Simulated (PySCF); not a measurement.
C11H9N.
SMILES with atom numbers: `[cH:1]1[cH:2][cH:3][c:4](-[c:5]2[cH:6][cH:7][cH:8][cH:9][n:10]2)[cH:11][cH:12]1`

Cartesian coordinates in Å at the GFN2-xTB level; atoms count from 1:
```xyz
21
C11H9N angstrom
C      3.425   -0.507   -0.117
C      2.907    0.589    0.551
C      1.541    0.797    0.601
C      0.664   -0.092   -0.019
C     -0.797    0.079    0.001
C     -1.438    1.142    0.643
C     -2.818    1.219    0.609
C     -3.533    0.240   -0.062
C     -2.812   -0.777   -0.670
N     -1.499   -0.857   -0.641
C      1.201   -1.193   -0.690
C      2.565   -1.398   -0.738
H      4.493   -0.664   -0.153
H      3.572    1.288    1.038
H      1.169    1.661    1.130
H     -0.875    1.900    1.163
H     -3.330    2.034    1.101
H     -4.610    0.264   -0.112
H     -3.314   -1.571   -1.209
H      0.520   -1.879   -1.168
H      2.962   -2.256   -1.262
```

NICS = −σ at a ghost point: NICS(0) at the centroid of the ring atoms, NICS(1) 1 Å to either side along the normal of their mean plane, zz for the tensor component along that normal. Level: GIAO PBE0/pcSseg-1 (PySCF, non-relativistic, gas phase) on the GFN2-xTB geometry, one conformer.

Ring bond lengths (Å), with Mayer bond orders in brackets: C1–C2 1.384 (1.43), C2–C3 1.383 (1.46), C3–C4 1.394 (1.42), C4–C11 1.396 (1.43), C11–C12 1.380 (1.44), C12–C1 1.386 (1.42); C5–C6 1.398 (1.32), C6–C7 1.383 (1.46), C7–C8 1.386 (1.41), C8–C9 1.387 (1.38), C9–N10 1.316 (1.52), N10–C5 1.334 (1.45).

Question: Give the NICS values of each ring in ppm.

Answer: 
| ring | type | NICS(0) | NICS(1), two faces | NICS(1)zz, two faces | rms pucker (Å) | centre to ring atoms, mean (Å) |
| --- | --- | --- | --- | --- | --- | --- |
| C1–C2–C3–C4–C11–C12 | 6-membered carbocycle; formal bonds all aromatic | -7.0 | -10.4 / -10.4 | -25.6 / -25.6 | 0.00 | 1.39 |
| C5–C6–C7–C8–C9–N10 | 6-membered ring with N; formal bonds all aromatic | -5.6 | -9.9 / -9.9 | -24.2 / -24.2 | 0.00 | 1.37 |

Question: What can be read from them?

Answer: 
- C1–C2–C3–C4–C11–C12: mean NICS(1)zz -25.6 ppm, shielded. The ring is flat and has no four-coordinate atom; by the NICS criterion it is aromatic.
- C5–C6–C7–C8–C9–N10: mean NICS(1)zz -24.2 ppm, shielded. The ring is flat and has no four-coordinate atom; by the NICS criterion it is aromatic.

Question: What does the geometric index give? HOMA = 1 − mean of α(R − Ropt)² over the ring bonds, with Krygowski's 1993 parameters (CC: Ropt 1.388 Å, α 257.7 Å⁻²; CN: Ropt 1.334 Å, α 93.52 Å⁻²).

Answer: 
- C1–C2–C3–C4–C11–C12: HOMA 0.99 = 1 − EN − GEO, with mean bond length 1.387 Å, EN = α(Ropt − mean)² = 0.000 and GEO = α × variance = 0.009. The geometric and the magnetic index point the same way.
- C5–C6–C7–C8–C9–N10: HOMA 0.99; the largest term is that of C9–N10, α(R − Ropt)² = 0.03. The geometric and the magnetic index point the same way.

Question: At the first NICS(1) probe listed for ring C5–C6–C7–C8–C9–N10, 1 Å off the ring, how large is the induced field along the normal in 1 T applied along it?

Answer: NICSzz × B0 = -24.2 ppm × 1 T = -24 μT, against the applied field.

Run time: the PBE0/pcSseg-1 NMR shielding run behind this (21 atoms in its input) took 46 s of wall time on one thread (processor not recorded).
